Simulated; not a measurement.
Values are calculated unless marked as measured or tabulated.
Question: Coulomb parameter of the 3d shell of the scandium ion Sc+ in the model configuration [Ar] 3d1 4s1, as a second difference U = [E(n + 0.5) + E(n - 0.5) - 2 E(n)] / (0.5)^2 with all orbitals relaxed. "Bare": the charge of the atom changes with n. "Screened": the 4s shell takes up the change at fixed total charge, which measures U(3d,3d) + U(4s,4s) - 2 U(3d,4s). Level of theory: Dirac Kohn-Sham, PBEsol, spin-unpolarised, spherical densities, point nucleus; open shells are shared between the two j in proportion to 2j + 1 (a radial shooting solver on a logarithmic mesh with Libxc functionals). Estimate both.

Answer: U(bare) = 10.984 eV, U(screened by 4s) = 2.121 eV.

Timing: 5 timed runs behind this took 0.14 to 0.23 s of wall time each (median 0.22 s), on one thread (processor not recorded).
